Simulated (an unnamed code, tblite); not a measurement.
Cost and result up the ladder for GaH2(OEt) (C2H7GaO) (11 atoms). Total charge 0; singlet. Geometry: r2SCAN-D4/def2-SVP.

| atom | x (Å) | y (Å) | z (Å) |
| --- | --- | --- | --- |
| Ga1 | -1.983 | 0.391 | -0.989 |
| H2 | -2.587 | 1.567 | -1.798 |
| H3 | -2.415 | -1.106 | -0.879 |
| O4 | -0.561 | 0.864 | -0.020 |
| C5 | 0.201 | -0.017 | 0.777 |
| C6 | 1.574 | -0.244 | 0.170 |
| H7 | 0.309 | 0.433 | 1.784 |
| H8 | -0.312 | -0.992 | 0.919 |
| H9 | 2.196 | -0.875 | 0.824 |
| H10 | 1.490 | -0.740 | -0.811 |
| H11 | 2.088 | 0.719 | 0.021 |

The unnamed code on 4 threads of Intel Xeon on a shared host; xTB runs through tblite. Times are rough, summed over both states, and most runs start from the orbitals of an earlier one. PBE0-D4/def2-TZVP serves as the yardstick here, not as an exact answer. The other state is a triplet.

The xTB rows come from tblite.

xTB has no spin-polarisation term.

```tsv
level	functions	wall time	vertical triplet (eV)	difference from PBE0-D4/def2-TZVP (eV)
GFN2-xTB	28	-	5.30	0.26
GFN1-xTB	35	-	7.41	2.36
PBE-D4/def2-TZVP	183	21 s	4.70	-0.34
r2SCAN-D4/def2-TZVP	183	37 s	4.76	-0.29
PBE0-D4/def2-TZVP (with forces)	183	46 s	5.05	0.00
```
